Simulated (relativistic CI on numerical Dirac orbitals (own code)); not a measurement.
## Sensitivity of the levels of Mt⁶³⁺ to α and to the nuclear radius

Computed by Dirac-Coulomb-Breit CI, orbitals from a KLI potential per configuration, derivatives by finite differences, unscaled Slater integrals, QED left out (own radial code, finite nucleus).

Configuration list (outside the closed core [Ar] 3d10): 4s²4p⁶4d¹⁰, 4s²4p⁶4d⁹4f, 4s²4p⁵4d¹⁰4f, 4s4p⁶4d¹⁰4f, 4s²4p⁶4d⁹5s, 4s²4p⁶4d⁹5p. Double excitations out of closed p, d and f shells are left out; levels of such configurations are missing from the list, as are those of other unlisted configurations, and high levels can miss mixing partners.

With x = (α/α₀)² − 1 an excitation energy changes as ω = ω₀ + qx; K = 2q/ω₀ is the relative enhancement. Terms are leading LS components, so labels can repeat. The field-shift factor is F = δν/δ⟨r²⟩ for the transition from the lowest level.

Lowest level 4s²4p⁶4d¹⁰ ¹S0.

| Level | ω₀ (cm⁻¹) | q (cm⁻¹) | K | F (GHz/fm²) |
| --- | --- | --- | --- | --- |
| 4s²4p⁶4d⁹4f ³P°0 | 2917296 | 26470 | 0.0181 | 408 |
| 4s²4p⁶4d⁹4f ³P°1 | 2971262 | 35490 | 0.0239 | 413 |
| 4s²4p⁶4d⁹4f ³H°5 | 3014283 | 18730 | 0.0124 | 412 |
| 4s²4p⁶4d⁹4f ³D°2 | 3030275 | 26230 | 0.0173 | 413 |
| 4s²4p⁶4d⁹4f ³F°3 | 3068489 | 24440 | 0.0159 | 414 |
| 4s²4p⁶4d⁹4f ³G°4 | 3075812 | 21890 | 0.0142 | 416 |
| 4s²4p⁶4d⁹4f ³H°6 | 3313753 | 323800 | 0.195 | 502 |
| 4s²4p⁶4d⁹4f ¹D°2 | 3330620 | 329800 | 0.198 | 503 |
| 4s²4p⁶4d⁹4f ³F°4 | 3387568 | 327900 | 0.194 | 504 |
| 4s²4p⁶4d⁹4f ³G°5 | 3411730 | 326600 | 0.191 | 508 |
| 4s²4p⁶4d⁹4f ³D°3 | 3421345 | 328200 | 0.192 | 509 |
| 4s²4p⁶4d⁹4f ³D°1 | 3566781 | 445300 | 0.25 | 536 |
| 4s²4p⁶4d⁹4f ³H°4 | 4048133 | 1.111e+06 | 0.549 | 672 |

At this charge energies of transitions that change n are usually good to better than 1 %, and those within a shell (Δn = 0) to a few per cent.
